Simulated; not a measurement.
The gradient vanishes at this geometry of GeF2(OH)2.

```xyz
7

Ge    -0.1094    -0.1094     0.0000
O      1.3839    -0.1451     0.9264
H      1.6645    -1.0627     1.0917
O     -0.1451     1.3838    -0.9264
H     -1.0628     1.6645    -1.0917
F     -1.5327    -0.1984     1.0016
F     -0.1985    -1.5327    -1.0016
```
Charge 0, spin multiplicity 1.

Problem. Is this stationary point a minimum or a saddle point for PBE/def2-TZVP, restricted? Give the evidence from the Hessian.

Solution. Minimum. Modes (cm⁻¹): 121, 178, 182, 247, 247, 251 (the lowest ones).
